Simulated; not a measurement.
Ideal-gas functions of C2H3BrSi (`BrC1=C[SiH2]1`) at 400 K and 1 bar, from a frequency run at PBE0-D4/def2-TZVP.

Molar mass 135.04 g/mol, point group Cs (symmetry number 1), electronic degeneracy 1, moments of inertia 32.069, 326.846, 352.857 u Å². Harmonic wavenumbers (cm⁻¹, unscaled): 235, 268, 383, 555, 654, 668, 753, 840, 923, 981, 1052, 1603, 2238, 2248, 3228.

Use S(trans) = R[1.5 ln M + 2.5 ln T − 1.1517]; rotational temperatures θ = 24.2544 K / I; S(rot) = R[ln(√π/σ · √(T³/θAθBθC)) + 1.5]; for each mode x = 1.438777 ν̃/T, S = R[x/(eˣ − 1) − ln(1 − e⁻ˣ)] and H = RT x/(eˣ − 1); 1 cm⁻¹ = 0.0119627 kJ/mol; R = 8.31446 J/(mol·K).

**Question.** By hand: the entropy, in J/(mol·K).

**Answer.** Translation 176.1. Rotation: θ = 0.7563, 0.0742, 0.0687 K, giving 115.1. Vibration, mode by mode: 9.96, 8.93, 6.28, 3.82, 2.89, 2.78, 2.18, 1.70, 1.34, 1.13, 0.92, 0.18, 0.02, 0.02, 0.00, in all 42.2. Electronic 0.0. Sum 333.4 J/(mol·K).

**Question.** By hand: H − E and G − E in kJ/mol, counted from the electronic energy.

**Answer.** Zero-point energy ½ × 16629 × 0.0119627 = 99.5; thermal vibration 10.6; translation, rotation and pV give 4 RT = 13.3. H − E = 123.4 kJ/mol, and G − E = 123.4 − 400 × 333.4/1000 = -10.0 kJ/mol.

Vibration gives 13 % of the entropy.

Wall-clock times of runs on this molecule (7 atoms): PBE0-D4/def2-TZVP relaxation, 32 s; PBE0-D4/def2-TZVP vibrational analysis, 1.9 min. They ran on 2 threads of Arm Neoverse V2. The hosts were shared with other jobs. The program was a development build.
